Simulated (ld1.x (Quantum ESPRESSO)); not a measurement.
## Building the ultrasoft potential for actinium (Ac) (PBE, scalar-relativistic).

Input for ld1.x (Quantum ESPRESSO) 7.5:

```
&input
   title='Ac', zed=89., rel=1, dft='PBE', iswitch=3,
   config='[Rn] 5f-2 6d1.5 7s1.5 7p0',
   nld=4, rlderiv=4.55, eminld=-5.0, emaxld=5.0, deld=0.02
 /
 &inputp
   pseudotype=3, tm=.true., lloc=-1, rcloc=2.45,
   nlcc=.true.,
   file_pseudopw='Ac.UPF', file_wfcaegen='ae.wfc', file_wfcncgen='nc.wfc', file_beta='beta', file_chi='chi', file_wfcusgen='us.wfc'
 /
8
6S  1  0   2.00   0.00  2.45  2.55  0.0
7S  2  0   1.50   0.00  2.45  2.55  0.0
6P  2  1   6.00   0.00  3.25  3.40  0.0
7P  3  1   0.00   0.00  3.25  3.40  0.0
6D  3  2   1.50   0.00  3.60  4.20  0.0
6D  3  2   0.00   4.15  3.60  4.20  0.0
5F  4  3  -2.00   0.10  2.65  3.60  0.0
5F  4  3  -2.00   2.85  2.65  3.60  0.0
 &test
   configts(1)='6s2 6p6 6d1.5 7s1.5 7p0'
 /
```

Command:

```bash
ld1.x < Ac.in > Ac.out
```

Resulting log (shortened: banner, matrices, multipoles, cross overlaps and the repeated all-electron block are left out):

```
[... start of the log left out ...]
      Wfc   7S  rcut= 2.426  Using Troullier-Martins method
      Wfc-us  7S rcutus= 2.551  Estimated cut-off energy=    17.17 Ry

      Wfc   6P  rcut= 3.275  Using Troullier-Martins method
      Wfc-us  6P rcutus= 3.358  Estimated cut-off energy=     7.73 Ry

      Wfc   7P  rcut= 3.275  Using Troullier-Martins method
      Wfc-us  7P rcutus= 3.358  Estimated cut-off energy=    14.40 Ry

      Wfc   6D  rcut= 3.620  Using Troullier-Martins method
      Wfc-us  6D rcutus= 4.205  Estimated cut-off energy=     6.54 Ry

      Wfc   6D  rcut= 3.620  Using Troullier-Martins method
      Wfc-us  6D rcutus= 4.205  Estimated cut-off energy=    11.81 Ry

      Wfc   5F  rcut= 2.681  Using Troullier-Martins method
      Wfc-us  5F rcutus= 3.620  Estimated cut-off energy=    13.70 Ry

      Wfc   5F  rcut= 2.681  Using Troullier-Martins method
      Wfc-us  5F rcutus= 3.620  Estimated cut-off energy=    16.83 Ry

       Warning: n=2, l=1 expected 0 nodes, found 1
       Setting wfc to zero for this iteration
       (This warning will only be printed once per wavefunction)

     ------------------- End of pseudopotential generation -------------------

     Computing logarithmic derivative in   4.56142
       Zero norm: self consistency problem; state:  2 (l=  1, j=0.0)

 %%%%%%%%%%%%%%%%%%%%%%%%%%%%%%%%%%%%%%%%%%%%%%%%%%%%%%%%%%%%%%%%%%%%%%%%%%%%%%
     Error in routine chargeps (1):
     negative rho
 %%%%%%%%%%%%%%%%%%%%%%%%%%%%%%%%%%%%%%%%%%%%%%%%%%%%%%%%%%%%%%%%%%%%%%%%%%%%%%

     stopping ...
```

The run stopped because the pseudo-density turned negative during the self-consistent test, most likely because a state had been found with a wrong node count and its wave set to zero before.

The run took about 0.82 s on one core of a shared server CPU.
